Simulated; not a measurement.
Reactions of C2H7FSi (`CC[SiH2]F`).

Gas-phase electronic energies from the program, PBE0-D4/def2-TZVP geometries. CCSD(T)/CBS is the MP2 limit (def2-TZVPP, def2-QZVPP) plus CCSD(T) − MP2 in def2-TZVPP, frozen cores. This one scheme is used for every species. No spin–orbit coupling; open shells (•) take unrestricted orbitals. Elements past krypton have def2 core potentials. For In, Te outer-core shells are correlated without core-valence functions, which leaves a few kJ/mol of doubt a bond. Each species was taken in one conformer, which may not be the lowest.

Q: Order these by ΔE at CCSD(T)/CBS, lowest first. (Estimate.)
A. `CC[SiH2]F` + `O=CCO` → `COCC=O` + `C[SiH2]F`
B. `CC[SiH2]F` + `[CH3][In]([NH2])[Cl]` → `C[SiH2]F` + `C[CH2][In]([NH2])[Cl]`
C. `CC[SiH2]F` + H₂Te → `CC[SiH2][TeH]` + H–F
D. `CC[SiH2]F` + `BN([SiH2][SiH3])[SiH2]Cl` → `CC[SiH](F)[SiH3]` + `BN([SiH3])[SiH2]Cl`
E. `CC[SiH2]F` + `[OH]`• → `[CH2]C[SiH2]F`• + H₂O
F. `CC[SiH2]F` + `[AlH3]` → `CC[SiH2][AlH2]` + H–F

A: E (-83.2 kJ/mol), B (-1.4 kJ/mol), D (+6.8 kJ/mol), A (+44.5 kJ/mol), C (+65.5 kJ/mol), F (+133.2 kJ/mol).

Largest T1 diagnostic: 0.014, for `O=CCO`.

Wall times of runs on species here: PBE0-D4/def2-TZVP vibrational analysis (13 runs), 0.8 s to 4.4 min each. They ran on 2 to 4 threads of various AMD EPYC, Arm Neoverse and Intel Xeon processors (where recorded), plus one NVIDIA H100 GPU for one of the runs. Some shared hosts and GPUs; development build.
